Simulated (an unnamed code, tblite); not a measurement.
Isomers of B7N7 (singlet), found by a short tight-binding search and relaxed with PBE-D4/def2-SVP in the unnamed code.

The xTB rows come from tblite.

Other spin states weren't relaxed.

A:

```xyz
14

B    -2.560   -0.683    0.870
B     0.781    1.943    1.842
B     2.401    1.412    0.122
B    -1.427    1.011    2.175
B    -1.766   -1.862   -1.090
B     0.358   -1.639   -2.229
B     2.213   -0.182   -1.690
N    -2.635   -1.550   -0.134
N     2.811    0.750   -0.955
N     1.938    2.044    1.196
N    -0.393    1.800    2.448
N     1.567   -1.110   -2.388
N    -2.430    0.200    1.855
N    -0.858   -2.133   -2.022
```

B:

```
atom    x (Å)    y (Å)    z (Å)
  B1   0.1682  -2.7521  -0.6439
  B2   0.6690   2.1246   1.6022
  B3   1.7221   0.1356   2.4255
  B4   1.4748  -2.0340   1.3922
  B5  -1.7967  -0.0167  -2.4908
  B6  -0.7966  -2.2048  -1.8041
  B7  -1.4132   2.0510  -1.3018
  N8   1.4529   1.4191   2.4620
  N9  -1.4804  -1.3374  -2.4739
 N10   1.9273  -1.1925   2.2863
 N11  -1.9448   1.2594  -2.2892
 N12   0.9305  -2.7744   0.4035
 N13  -0.0925   2.7239   0.7397
 N14  -0.8207   2.5984  -0.3077
```

**Question.** Estimate their order by electronic energy at PBE0-D4/def2-TZVP, counted from the lowest.

**Answer.** A (0.00) < B (6.82), in eV.

**Question.** Do the other levels pick the same lowest one?

**Answer.** All that were run do. Energies above each level's lowest (eV):

```tsv
level	A	B
GFN1-xTB	0.00	4.42
GFN2-xTB	0.00	4.30
PBE-D4/def2-TZVP	0.00	5.99
r2SCAN-D4/def2-TZVP	0.00	6.65
PBE0-D4/def2-TZVP	0.00	6.82
```
Point groups (tolerance 0.1 Å): A D7h, B Cs. Lower isomers may exist.

Wall times with 14 atoms in the input: PBE-D4/def2-TZVP single point in the unnamed code (2 runs), 6.5 s each on 4 threads; r2SCAN-D4/def2-TZVP single point in the unnamed code (2 runs), 8 to 9 s each on 4 threads; PBE0-D4/def2-TZVP single point in the unnamed code (2 runs), 12 to 16 s each on 4 threads. They ran on Intel Xeon Platinum 8488C. The hosts were shared, so the times are rough. The unnamed code was a development build.
